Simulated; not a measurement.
An input meant for the cluster B₁₂⁺ (charge 1, quartet; atoms displaced at random, 0.08 Å in each coordinate).

```yaml
crystal:
  periodic: [false, false, false]
  atoms:
    - {symbol: B, position_ang: [0.642615, -1.733079, 0.411509]}
    - {symbol: B, position_ang: [-1.522928, 1.127369, -0.074493]}
    - {symbol: B, position_ang: [1.697527, -0.478783, -0.464552]}
    - {symbol: B, position_ang: [-0.594453, -1.587125, -0.334845]}
    - {symbol: B, position_ang: [0.093032, 1.698629, 0.896210]}
    - {symbol: B, position_ang: [-0.903408, 0.364845, 1.449301]}
    - {symbol: B, position_ang: [0.546159, -1.087698, -1.330612]}
    - {symbol: B, position_ang: [-0.586787, -1.253978, 1.056790]}
    - {symbol: B, position_ang: [1.351865, 1.154695, 0.015613]}
    - {symbol: B, position_ang: [-1.678540, -0.510516, 0.133489]}
    - {symbol: B, position_ang: [-0.182247, 1.574267, -0.761362]}
    - {symbol: B, position_ang: [0.887514, 0.460929, -1.357935]}
basis:
  gaussian: {orbitals: cc-pVTZ}
total_charge: 1
magnetization: {spin_polarized: true, initial_magnetization: 3}
hamiltonian: {xc: {name: HF}}
correlation: {method: mp2, frozen_orbitals: {B: 9}}
scf: {omitted_lower_state_checks: [starts]}
```

```sh
$ dft run in.yaml --threads 4 --pin off --events-out ev --progress --plain --max-ram 6963MiB
```

(1) Predict how the program answers.

Results:

(1) The program refused the input.
```
Functional definition: HF
Error: the typed cores hold 108 orbitals of each spin, and the molecule has 31 alpha and 28 beta electrons, too few to fill them
```

Time and hardware: the run behind this (12 atoms in its input) lasted 0.05 s of wall time on 4 threads of Intel Xeon at 2.8 GHz. The host was shared with other jobs. The program was a development build.
